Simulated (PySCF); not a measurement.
Members of one series of related molecules.

All values: PBE0/pcSseg-1 (PySCF) at GFN2-xTB geometries, gas phase, one conformer each.

Question: Rank by dipole moment, lowest first.
A. `[CH3:1][c:2]1[n:3][o:4][cH:5][c:6]1[O:7][SiH3:8]` with C5–C6–O7–Si8 0°
B. `[CH3:1][C:2](=[O:3])[c:4]1[n:5][o:6][cH:7][c:8]1[O:9][SiH3:10]` with C1–C2–C4–N5 0°, C7–C8–O9–Si10 0°
C. `C[C@@H]1[SiH2]Oc2conc21`
D. `[CH3:1][CH2:2][O:3][c:4]1[n:5][o:6][cH:7][c:8]1[O:9][SiH3:10]` with C1–C2–O3–C4 73°, C2–O3–C4–N5 3°, C7–C8–O9–Si10 -178°
E. `[OH:1][CH2:2][CH2:3][c:4]1[n:5][o:6][cH:7][c:8]1[O:9][SiH3:10]` with H–O1–C2–C3 -52°, O1–C2–C3–C4 68°, C2–C3–C4–N5 -46°, C7–C8–O9–Si10 5°
F. `[CH3:1][O:2][CH2:3][c:4]1[n:5][o:6][cH:7][c:8]1[O:9][SiH3:10]` with C1–O2–C3–C4 74°, O2–C3–C4–N5 -69°, C7–C8–O9–Si10 3°

Answer: D (2.09 D), B (2.74 D), F (2.92 D), C (3.14 D), A (3.48 D), E (5.26 D).

Question: Rank by HOMO energy, highest first.
A. `CC(=O)c1nocc1O[SiH3]`
B. `CCOC1=NOC=C1O[SiH3]`
C. `[SiH3]Oc1conc1C`

Answer: B (-6.87 eV), C (-7.05 eV), A (-7.40 eV).

All values together:

```tsv
SMILES	change	formula	μ (D)	HOMO (eV)	LUMO (eV)	lowest IAO charge (e)	highest IAO charge (e)	lowest Hirshfeld charge (e)	highest Hirshfeld charge (e)
CCc1nocc1O[SiH3]	parent	C5H9NO2Si	3.51	-7.06	-0.21	-0.578 (O)	+0.875 (Si)	-0.186 (O)	+0.401 (Si)
Cc1nocc1O[SiH3]	terminal C group replaced by H	C4H7NO2Si	3.48	-7.05	-0.19	-0.578 (O)	+0.876 (Si)	-0.192 (O)	+0.399 (Si)
CCOc1nocc1O[SiH3]	O inserted into a C-C bond	C5H9NO3Si	2.09	-6.87	-0.11	-0.570 (O)	+0.873 (Si)	-0.195 (O)	+0.376 (Si)
CC(=O)c1nocc1O[SiH3]	CH2 replaced by C=O	C5H7NO3Si	2.74	-7.40	-1.74	-0.553 (O)	+0.874 (Si)	-0.226 (O)	+0.406 (Si)
C[C@@H]1[SiH2]Oc2conc21	ring closed by a new Si-C bond	C5H7NO2Si	3.14	-6.95	-0.39	-0.585 (O)	+1.008 (Si)	-0.211 (O)	+0.437 (Si)
COCc1nocc1O[SiH3]	O inserted into a C-C bond	C5H9NO3Si	2.92	-7.16	-0.53	-0.574 (O)	+0.875 (Si)	-0.187 (O)	+0.403 (Si)
C[SiH2]c1nocc1O[SiH3]	C replaced by Si	C4H9NO2Si2	2.81	-7.10	-0.49	-0.714 (C)	+0.875 (Si)	-0.208 (C)	+0.400 (Si)
C=Cc1nocc1O[SiH3]	C-C bond made double	C5H7NO2Si	3.37	-7.08	-1.19	-0.575 (O)	+0.875 (Si)	-0.188 (O)	+0.402 (Si)
[SiH3]Cc1nocc1O[SiH3]	C replaced by Si	C4H9NO2Si2	3.45	-7.09	-0.30	-0.579 (O)	+0.875 (Si)	-0.186 (O)	+0.399 (Si)
OCCc1nocc1O[SiH3]	H on C replaced by OH	C5H9NO3Si	5.26	-7.32	-0.63	-0.576 (O)	+0.875 (Si)	-0.240 (O)	+0.403 (Si)
```

Conformers: `[CH3:1][CH2:2][c:3]1[n:4][o:5][cH:6][c:7]1[O:8][SiH3:9]` with C1–C2–C3–N4 -115°, C6–C7–O8–Si9 -1°; `[CH3:1][c:2]1[n:3][o:4][cH:5][c:6]1[O:7][SiH3:8]` with C5–C6–O7–Si8 0°; `[CH3:1][CH2:2][O:3][c:4]1[n:5][o:6][cH:7][c:8]1[O:9][SiH3:10]` with C1–C2–O3–C4 73°, C2–O3–C4–N5 3°, C7–C8–O9–Si10 -178°; `[CH3:1][C:2](=[O:3])[c:4]1[n:5][o:6][cH:7][c:8]1[O:9][SiH3:10]` with C1–C2–C4–N5 0°, C7–C8–O9–Si10 0°; `[CH3:1][O:2][CH2:3][c:4]1[n:5][o:6][cH:7][c:8]1[O:9][SiH3:10]` with C1–O2–C3–C4 74°, O2–C3–C4–N5 -69°, C7–C8–O9–Si10 3°; `[CH3:1][SiH2:2][c:3]1[n:4][o:5][cH:6][c:7]1[O:8][SiH3:9]` with C1–Si2–C3–N4 0°, C6–C7–O8–Si9 0°; `[CH2:1]=[CH:2][c:3]1[n:4][o:5][cH:6][c:7]1[O:8][SiH3:9]` with C1–C2–C3–N4 0°, C6–C7–O8–Si9 0°; `[SiH3:1][CH2:2][c:3]1[n:4][o:5][cH:6][c:7]1[O:8][SiH3:9]` with Si1–C2–C3–N4 104°, C6–C7–O8–Si9 1°; `[OH:1][CH2:2][CH2:3][c:4]1[n:5][o:6][cH:7][c:8]1[O:9][SiH3:10]` with H–O1–C2–C3 -52°, O1–C2–C3–C4 68°, C2–C3–C4–N5 -46°, C7–C8–O9–Si10 5°.

Question: Give the shifts from the parent, `CCc1nocc1O[SiH3]`.

Answer: 
```
                 SMILES  change in μ (D)  change in HOMO (eV)  change in LUMO (eV)
        Cc1nocc1O[SiH3]            -0.03                +0.01                +0.02
      CCOc1nocc1O[SiH3]            -1.42                +0.19                +0.10
   CC(=O)c1nocc1O[SiH3]            -0.77                -0.34                -1.53
C[C@@H]1[SiH2]Oc2conc21            -0.37                +0.11                -0.18
      COCc1nocc1O[SiH3]            -0.59                -0.10                -0.32
  C[SiH2]c1nocc1O[SiH3]            -0.70                -0.04                -0.28
      C=Cc1nocc1O[SiH3]            -0.14                -0.02                -0.98
  [SiH3]Cc1nocc1O[SiH3]            -0.06                -0.03                -0.09
      OCCc1nocc1O[SiH3]            +1.75                -0.26                -0.42
```

Time and hardware: 10 timed runs behind this (PBE0/pcSseg-1 NMR shielding; inputs of 15 to 19 atoms) took 23 s to 1.7 min of wall time each (median 78 s), on one thread of Arm Neoverse N1 or Arm Neoverse V2. The hosts were shared with other jobs.
